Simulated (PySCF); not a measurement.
CH8ClNSi2, singlet, geometry from GFN2-xTB; M062X/6-31G, IEF-PCM(tetrahydrofuran) (PySCF).

PySCF was given this input:
```python
from pyscf import gto, scf, dft, solvent

mol = gto.Mole()
mol.atom = '''
    Si    0.634732    0.683364   -0.539800
    Cl    2.602718    1.026189   -0.199011
    C     0.079101   -0.853986    0.409740
    Si   -1.768087   -1.307785    0.209357
    N    -2.882724   -0.068771    0.642494
    H    -0.079473    1.878561   -0.085334
    H     0.468453    0.517613   -1.982471
    H     0.683204   -1.705877    0.095294
    H     0.295120   -0.715464    1.471046
    H    -2.074534   -2.427032    1.102464
    H    -2.043375   -1.598326   -1.197159
    H    -2.948542    0.217262    1.605740
    H    -2.975617    0.735251    0.043901
'''
mol.basis = '6-31g'
mol.charge = 0
mol.spin = 0
mol.verbose = 4
mol.build()

mf = dft.RKS(mol)
mf.xc = 'm062x'
mf = mf.PCM()
mf.with_solvent.method = 'IEF-PCM'
mf.with_solvent.eps = 7.4257
mf.with_solvent.vdw_scale = 1.4
mf.kernel()
```

What the program printed (banner, timings and long lists left out):

```
PySCF version 2.14.0

[INPUT] verbose = 4
[INPUT] num. atoms = 13
[INPUT] num. electrons = 66
[INPUT] charge = 0
[INPUT] spin (= nelec alpha-beta = 2S) = 0
[INPUT] symmetry False subgroup None
[INPUT] Mole.unit = angstrom
[INPUT] Symbol           X                Y                Z      unit          X                Y                Z       unit  Magmom
[INPUT]  1 Si     0.634732000000   0.683364000000  -0.539800000000 AA    1.199469642497   1.291370803387  -1.020074162040 Bohr   0.0
[INPUT]  2 Cl     2.602718000000   1.026189000000  -0.199011000000 AA    4.918424199476   1.939216162041  -0.376076285776 Bohr   0.0
[INPUT]  3 C      0.079101000000  -0.853986000000   0.409740000000 AA    0.149479226179  -1.613799654213   0.774296382279 Bohr   0.0
[INPUT]  4 Si    -1.768087000000  -1.307785000000   0.209357000000 AA   -3.341200194404  -2.471355479814   0.395627392261 Bohr   0.0
[INPUT]  5 N     -2.882724000000  -0.068771000000   0.642494000000 AA   -5.447558852711  -0.129958355312   1.214137696676 Bohr   0.0
[INPUT]  6 H     -0.079473000000   1.878561000000  -0.085334000000 AA   -0.150182204298   3.549965798289  -0.161257889114 Bohr   0.0
[INPUT]  7 H      0.468453000000   0.517613000000  -1.982471000000 AA    0.885247872231   0.978146808514  -3.746327239893 Bohr   0.0
[INPUT]  8 H      0.683204000000  -1.705877000000   0.095294000000 AA    1.291068447207  -3.223640332195   0.180079561314 Bohr   0.0
[INPUT]  9 H      0.295120000000  -0.715464000000   1.471046000000 AA    0.557695973882  -1.352031011986   2.779874056637 Bohr   0.0
[INPUT] 10 H     -2.074534000000  -2.427032000000   1.102464000000 AA   -3.920301096098  -4.586425775555   2.083355022192 Bohr   0.0
[INPUT] 11 H     -2.043375000000  -1.598326000000  -1.197159000000 AA   -3.861419119783  -3.020398397772  -2.262302637558 Bohr   0.0
[INPUT] 12 H     -2.948542000000   0.217262000000   1.605740000000 AA   -5.571936846777   0.410565677275   3.034408827259 Bohr   0.0
[INPUT] 13 H     -2.975617000000   0.735251000000   0.043901000000 AA   -5.623101181600   1.389423022813   0.082960866595 Bohr   0.0

nuclear repulsion = 344.80169652715
number of shells = 47
number of NR pGTOs = 214
number of NR cGTOs = 73
basis = 6-31g
ecp = {}

******** <class 'pyscf.solvent._attach_solvent.PCMRKS'> ********
method = PCMRKS
initial guess = minao
damping factor = 0
level_shift factor = 0
DIIS = <class 'pyscf.scf.diis.CDIIS'>
diis_start_cycle = 1
diis_space = 8
diis_damp = 0
SCF conv_tol = 1e-09
SCF conv_tol_grad = None
SCF max_cycles = 50
direct_scf = True
direct_scf_tol = 1e-13
XC library pyscf.dft.libxc version 7.1.2
    S. Lehtola, C. Steigemann, M. J. T. Oliveira, and M. A. L. Marques,  SoftwareX 7, 1–5 (2018)
XC functionals = m062x
    Y. Zhao and D. G. Truhlar,  Theor. Chem. Acc. 120, 215 (2008)
    Y. Zhao and D. G. Truhlar,  Theor. Chem. Acc. 120, 215 (2008)
radial grids:
    Treutler-Ahlrichs [JCP 102, 346 (1995); DOI:10.1063/1.469408] (M4) radial grids

becke partition: Becke, JCP 88, 2547 (1988); DOI:10.1063/1.454033
pruning grids: <function nwchem_prune>
grids dens level: 3
symmetrized grids: False
atomic radii adjust function: <function treutler_atomic_radii_adjust>
small_rho_cutoff = 0
******** <class 'pyscf.solvent.pcm.PCM'> (In testing) ********

WARN: PCM is an experimental feature. It is still in testing.
Features and APIs may be changed in the future.

lebedev_order = 29 (302 grids per sphere)
eps = 7.4257
frozen = False
Set gradient conv threshold to 3.16228e-05
Initial guess from minao.
tot grids = 163728
PCM E_diel = -7.26446942383212e-05
Solvent Energy = -7.26446942383212e-05
init E= -1137.04745901696
  HOMO = -0.298214935414546  LUMO = -0.00200392042811726  gap/eV = 8.06031
PCM E_diel = -0.00802092149477487
Solvent Energy = -0.00802092149477487
cycle= 1 E= -1136.58206514786  delta_E= 0.465  |g|= 0.424  |ddm|= 3.09
  HOMO = -0.254240907057268  LUMO = 0.0222614545631474  gap/eV = 7.52401
PCM E_diel = -0.00470168295624424
Solvent Energy = -0.00470168295624424
cycle= 2 E= -1136.60028827251  delta_E= -0.0182  |g|= 0.381  |ddm|= 0.911
  HOMO = -0.315304998058893  LUMO = 0.0258389928664025  gap/eV = 9.28300
PCM E_diel = -0.00560168120989744
Solvent Energy = -0.00560168120989744
cycle= 3 E= -1136.63572680877  delta_E= -0.0354  |g|= 0.0434  |ddm|= 0.379
  HOMO = -0.305314123127334  LUMO = 0.0303458017872182  gap/eV = 9.13377
PCM E_diel = -0.00569839308335332
Solvent Energy = -0.00569839308335332
cycle= 4 E= -1136.63613420591  delta_E= -0.000407  |g|= 0.0166  |ddm|= 0.0632
  HOMO = -0.306561655138549  LUMO = 0.0306072143846496  gap/eV = 9.17483
PCM E_diel = -0.00567589200304466
Solvent Energy = -0.00567589200304466
cycle= 5 E= -1136.63621096036  delta_E= -7.68e-05  |g|= 0.00345  |ddm|= 0.0224
  HOMO = -0.306731151511919  LUMO = 0.0302064470019197  gap/eV = 9.16854
PCM E_diel = -0.00566473845159903
Solvent Energy = -0.00566473845159903
cycle= 6 E= -1136.63621432508  delta_E= -3.36e-06  |g|= 0.00124  |ddm|= 0.00544
  HOMO = -0.306725793434179  LUMO = 0.0302066911417378  gap/eV = 9.16840
PCM E_diel = -0.00567178487145686
Solvent Energy = -0.00567178487145686
cycle= 7 E= -1136.63621479624  delta_E= -4.71e-07  |g|= 0.000251  |ddm|= 0.00205
  HOMO = -0.306721759856325  LUMO = 0.0302460531696003  gap/eV = 9.16936
PCM E_diel = -0.00567137927394223
Solvent Energy = -0.00567137927394223
cycle= 8 E= -1136.63621482105  delta_E= -2.48e-08  |g|= 3.18e-05  |ddm|= 0.000546
  HOMO = -0.306720713149842  LUMO = 0.0302445451725843  gap/eV = 9.16929
PCM E_diel = -0.00567160554783707
Solvent Energy = -0.00567160554783707
cycle= 9 E= -1136.63621482211  delta_E= -1.06e-09  |g|= 7.37e-06  |ddm|= 0.000173
  HOMO = -0.306721158510677  LUMO = 0.0302449226210588  gap/eV = 9.16931
PCM E_diel = -0.00567162246379074
Solvent Energy = -0.00567162246379074
cycle= 10 E= -1136.63621482216  delta_E= -5.14e-11  |g|= 1.73e-06  |ddm|= 3.25e-05
  HOMO = -0.306720792498579  LUMO = 0.0302448513112217  gap/eV = 9.16930
PCM E_diel = -0.00567162597191588
Solvent Energy = -0.00567162597191588
Extra cycle  E= -1136.63621482216  delta_E= 2.96e-12  |g|= 8.07e-07  |ddm|= 5.84e-06
converged SCF energy = -1136.63621482216
```
